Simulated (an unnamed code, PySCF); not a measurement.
C$_{2}$H$_{9}$NO$_{2}$Sn (SMILES C[CH2][Sn]([NH2])([OH])[OH]), singlet, geometry from GFN2-xTB (such geometries of metal compounds can be far from the true shape) (all electrons, no relativity). Base run: PySCF with CASSCF(2,3)/STO-3G.

PySCF was given this input:
```python
from pyscf import gto, scf, mcscf
import numpy

mol = gto.M(
    atom='''
C    -2.36561140   -1.59451700   -0.15591837
C    -1.86263764   -0.24572322   -0.61495924
Sn    0.20602273    0.14699359   -0.00052830
N     1.57180603   -1.19515384   -0.73403468
O     0.89520548    1.93931123   -0.50247853
O     0.37267688    0.22306016    1.96998363
H    -1.78854651   -2.40115845   -0.59973214
H    -2.31193308   -1.68616406    0.92562268
H    -3.40607193   -1.71241845   -0.45817801
H    -1.88074257   -0.16542504   -1.69933920
H    -2.45480127    0.56297245   -0.19073492
H     2.51575073   -0.87457070   -0.54067304
H     1.48741520   -2.08999035   -0.26425250
H     1.17147763    2.02778138   -1.41258509
H     0.59010830    1.09784117    2.28975491
''',
    basis='sto-3g',
    verbose=4,
)

mf = scf.RHF(mol)
mf.kernel()
mc = mcscf.CASSCF(mf, 3, 2)
mc.fix_spin_(ss=0.0)
mc.kernel()
occ = numpy.linalg.eigvalsh(mc.fcisolver.make_rdm1(mc.ci, mc.ncas, mc.nelecas))[::-1]
ss = mc.fcisolver.spin_square(mc.ci, mc.ncas, mc.nelecas)[0]
print('natural occupations', occ.round(4), ' <S^2>', round(ss, 4))
```

Programs used: unnamed code, PySCF; a row that names a program was run with it.

Each row names what was changed in the base input (with any setting that the change needs).

```
change                                                ΔE vs base (mEh)  natural occupations  <S^2> of the state
----------------------------------------------------  ----------------  -------------------  ------------------
base                                                             0.000       1.98 0.02 0.00                0.00
active space = 6 electrons, 4 orbitals                          -1.173  2.00 2.00 1.97 0.03                0.00
code = unnamed; correction = SC-NEVPT2, all electrons            -240.8                    -                   -
orbitals = fixed (CASCI)                                           [?]       2.00 0.00 0.00                0.00
active space = 2 electrons, 4 orbitals                          -0.308  1.98 0.02 0.00 0.00                0.00
state_average = 2 states                                           [?]                    -                   -
orbitals = fixed (CASCI); correction = SC-NEVPT2                   [?]       2.00 0.00 0.00                0.00
solver = newton                                                  0.000       1.98 0.02 0.00                0.00
conv_tol = 1e-5                                                  0.095       1.98 0.02 0.00                0.00
fix_spin_ = off                                                  0.000       1.98 0.02 0.00                0.00
active space = 2 electrons, 2 orbitals                           0.456            1.98 0.02                0.00
```

### Question
Some entries are withheld; supply them.

### Answer

- orbitals = fixed (CASCI), ΔE vs base (mEh): 12.315
- state_average = 2 states, ΔE vs base (mEh): 21.169
- orbitals = fixed (CASCI); correction = SC-NEVPT2, ΔE vs base (mEh): -238.4

Active orbitals are taken around the Fermi level unless the row says otherwise; CASSCF can end in different local minima, and two programs can end on different orbitals. State-averaged rows give the lowest state.
